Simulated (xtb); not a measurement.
Someone meant to run GFN2-xTB (xtb) on octasulfur (S₈), singlet, at a GFN2-xTB geometry (a ring conformer with only a mirror plane, not the usual crown).

Input for xtb:
```
$ xtb mol.xyz --gfn 2 --json

# file mol.xyz
8

S      1.75411790    -1.78962887     0.07332880
S      1.52958456    -0.06385551     1.13564303
S      1.91565693     1.61650911     0.04727578
S      0.12771566     2.07563782    -0.95606029
S     -1.36295301     1.78306853     0.41879447
S     -2.36887737     0.11051203    -0.23977795
S     -1.52527058    -1.63948521     0.44497305
S     -0.06997411    -2.09275791    -0.92417688

# file .CHRG
1
```

The log (banner, timings and long lists left out):

```
   ID    Z sym.   atoms
    1   16 S      1-8

           -------------------------------------------------
          |                Calculation Setup                |
           -------------------------------------------------

           -------------------------------------------------
          |                 G F N 2 - x T B                 |
           -------------------------------------------------

          ...................................................
          :                      SETUP                      :
          :.................................................:
          :  # basis functions                  80          :
          :  # atomic orbitals                  72          :
          :  # shells                           24          :
          :  # electrons                        47          :
          :  max. iterations                   250          :
          :  Hamiltonian                  GFN2-xTB          :
          :  restarted?                      false          :
          :  GBSA solvation                  false          :
          :  PC potential                    false          :
          :  electronic temp.          300.0000000     K    :
          :  accuracy                    1.0000000          :
          :  -> integral cutoff          0.2500000E+02      :
          :  -> integral neglect         0.1000000E-07      :
          :  -> SCF convergence          0.1000000E-05 Eh   :
          :  -> wf. convergence          0.1000000E-03 e    :
          :  Broyden damping             0.4000000          :
          :  net charge                          1          :
          :  unpaired electrons                  0          :
          ...................................................

 iter      E             dE          RMSdq      gap      omega  full diag
   1    -25.6614085 -0.256614E+02  0.918E+00    2.73       0.0  T
   2    -25.6742498 -0.128413E-01  0.385E+00    2.59       1.0  T
   3    -25.6762458 -0.199601E-02  0.789E-01    2.49       1.0  T
   4    -25.6764909 -0.245070E-03  0.454E-01    2.49       1.0  T
   5    -25.6765634 -0.725506E-04  0.933E-02    2.49       1.0  T
   6    -25.6765694 -0.595125E-05  0.300E-02    2.49       1.2  T
   7    -25.6765696 -0.254453E-06  0.147E-02    2.49       2.4  T
   8    -25.6765697 -0.870847E-07  0.808E-03    2.49       4.4  T
   9    -25.6765697 -0.434612E-07  0.253E-03    2.49      14.0  T
[...]
         :: total energy             -25.635558395273 Eh    ::
[...]

     #   Z          covCN         q      C6AA      α(0)
     1  16 S        1.965     0.157   134.808    19.542
     2  16 S        1.978     0.062   138.527    19.809
     3  16 S        1.965     0.157   134.808    19.542
     4  16 S        1.979     0.148   135.157    19.567
     5  16 S        1.968     0.129   135.895    19.620
     6  16 S        1.987     0.070   138.217    19.787
     7  16 S        1.968     0.129   135.895    19.620
     8  16 S        1.979     0.148   135.157    19.567

 Mol. C6AA /au·bohr⁶  :       8707.477230
 Mol. C8AA /au·bohr⁸  :     426589.758460
 Mol. α(0) /au        :        157.054852

Wiberg/Mayer (AO) data.
largest (>0.10) Wiberg bond orders for each atom

 ---------------------------------------------------------------------------
     #   Z sym  total        # sym  WBO       # sym  WBO       # sym  WBO
 ---------------------------------------------------------------------------
     1  16 S    2.660 --     2 S    1.181     8 S    1.115     3 S    0.141
     2  16 S    2.572 --     1 S    1.181     3 S    1.181
     3  16 S    2.660 --     2 S    1.181     4 S    1.115     1 S    0.141
     4  16 S    2.672 --     5 S    1.198     3 S    1.115
     5  16 S    2.638 --     4 S    1.198     6 S    1.150
     6  16 S    2.514 --     5 S    1.150     7 S    1.150
     7  16 S    2.638 --     8 S    1.198     6 S    1.150
     8  16 S    2.672 --     7 S    1.198     1 S    1.115
 ---------------------------------------------------------------------------

Topologies differ in total number of bonds
Writing topology from bond orders to xtbtopo.mol

molecular dipole:
                 x           y           z       tot (Debye)
 q only:        0.267      -0.014      -0.177
   full:        0.211      -0.011      -0.118       0.614
molecular quadrupole (traceless):
                xx          xy          yy          xz          yz          zz
 q only:        1.663       0.208       6.024       0.070      -0.108      -7.687
  q+dip:        2.687       0.238       7.598       0.608      -0.166     -10.285
   full:        3.116       0.237       8.010       0.561      -0.173     -11.126

           -------------------------------------------------
          | TOTAL ENERGY              -25.635558395273 Eh   |
          | GRADIENT NORM               0.018662616727 Eh/α |
          | HOMO-LUMO GAP               2.490152923952 eV   |
           -------------------------------------------------

normal termination of xtb
```

Q: What went wrong, and how is it mended?

A: A .CHRG file left from another job sets the charge, as no --chrg was typed. The run ends without an error, but with the wrong result: -25.63556 Eh against -26.10937 Eh for the correct input (297.3 kcal/mol). Signs: gap 2.49 eV in place of 2.37 eV; gradient norm 0.019 Eh/bohr in place of 0.000 Eh/bohr. Mend: delete the file or type --chrg.
```diff
-$ xtb mol.xyz --gfn 2 --json
+$ xtb mol.xyz --gfn 2 --chrg 0 --uhf 0 --json
-# file .CHRG
-1
-
```
